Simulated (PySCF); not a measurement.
Isomers of C2H4N2. Gas-phase values, no solvent. One relaxed conformer stands for each flexible species; it need not be the lowest. Strings in code marks are SMILES.

All values below come from PySCF with PBE-D3(BJ)/def2-TZVP // r2SCAN-D4/def2-TZVP. All candidates: neutral, multiplicity 1. Excitations are Tamm–Dancoff values on a coarser integration grid. The basis has no diffuse functions, so Rydberg states are missing or too high.

```json
{
 "LUMO": "-3.14 eV",
 "T1 excitation (TDA)": "2.79 eV",
 "S1 excitation (TDA)": "3.52 eV"
}
```

Question: Say which member has these values.
A) `N=C=CN`
B) `[H]/N=C\C=N/[H]` (N–C–C–N torsion 180°)
C) `[H]/N=C\N=C` (C–N–C–N torsion 67°)
D) `CN=C=N`

Answer: B, `[H]/N=C\C=N/[H]` (N–C–C–N torsion 180°). The others give `[H]/N=C\N=C` (C–N–C–N torsion 67°): -2.45 eV, 3.40 eV, 3.86 eV; `CN=C=N`: -0.38 eV, 5.38 eV, 6.16 eV; `N=C=CN`: -1.48 eV, 2.85 eV, 3.34 eV
